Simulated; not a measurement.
Harmonic frequencies (cm⁻¹) at PBE0-D4/def2-TZVP from the program: 45, 115, 159, 223, 357, 531, 618, 625, 691, 798, 910, 923, 937, 962, 1107, 1142, 1302, 1364, 1497, 1646, 2208, 2210, 2247, 2987, 3106, 3535, 3627.

Each molecule was computed in one conformer, which needn't be the lowest.

(1) Which molecule is it?
A. `[SiH3]B1B[SiH2]1`
B. `[SiH3][CH](Cl)[In]([TeH])[I]`
C. `NCS[SiH3]`
D. `NC(=O)C(O)O`

Results:

(1) C.

Wall-clock times of runs on species here: PBE0-D4/def2-TZVP vibrational analysis (4 runs), 82 s to 4.7 min each. They ran on 2 to 4 threads of various AMD EPYC, Arm Neoverse and Intel Xeon processors (where recorded), plus one NVIDIA H100 GPU for one of the runs. Some shared hosts and GPUs; development build.
